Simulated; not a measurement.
Gas-phase electronic energies from the program, PBE0-D4/def2-TZVP geometries. CBS: MP2 limit from def2 TZ/QZ plus the TZ coupled-cluster correction, frozen cores. DFT in def2-TZVPP. B3LYP here is the variant with VWN-RPA as its local correlation; programs differ in this. One conformer a species, not always the lowest.

Reaction (cleavage of the Si–Si bond): `C[Si](O)(F)[SiH3]` + `C[SiH](O)O` → `C[SiH](O)O[SiH3]` + `C[SiH](O)F`

(1) Is it downhill or uphill in electronic energy at CCSD(T)/CBS, and by how much? (Estimate.)

(2) What do these levels give: PBE-D4, PBE0-D4, B3LYP-D4, ωB97M-V, B2PLYP, PBE0, B3LYP, MP2/def2-TZVPP, SCS-MP2/def2-TZVPP, CCSD/def2-TZVPP, SCS-MP2/def2-QZVPP, MP2/CBS(def2)? (Estimate.)

Largest T1 diagnostic among the species: 0.012.

Results:

(1) Computed: Downhill: ΔE = -115.6 kJ/mol.

(2) The calculation gave: PBE-D4 -86.6, PBE0-D4 -97.0, B3LYP-D4 -113.8, ωB97M-V -116.3, B2PLYP -119.2, PBE0 -97.1, B3LYP -114.2, MP2/def2-TZVPP -123.4, SCS-MP2/def2-TZVPP -128.1, CCSD/def2-TZVPP -119.6, SCS-MP2/def2-QZVPP -128.8, MP2/CBS(def2) -123.3 kJ/mol.

In def2-TZVPP, CCSD(T) changes the Hartree–Fock value by +28.1 kJ/mol (the triples alone add +3.9 kJ/mol) and MP2 changes it by +20.3 kJ/mol. From PBE to PBE0 (25 % exact exchange), in def2-TZVPP and without D4, ΔE moves by −10.3 kJ/mol.

Wall times of runs on species here (9 to 13 atoms): PBE-D4/def2-TZVPP single point (4 runs), 1.9 to 2.8 s each on 2 to 4 threads, plus one NVIDIA H100 GPU for one of the runs; PBE0-D4/def2-TZVP vibrational analysis (3 runs), 1.8 to 2.9 min each on 2 to 4 threads. They ran on AMD EPYC 7R13 or Arm Neoverse V1 (where recorded). Some hosts and some GPUs were shared, and the program was a development build.
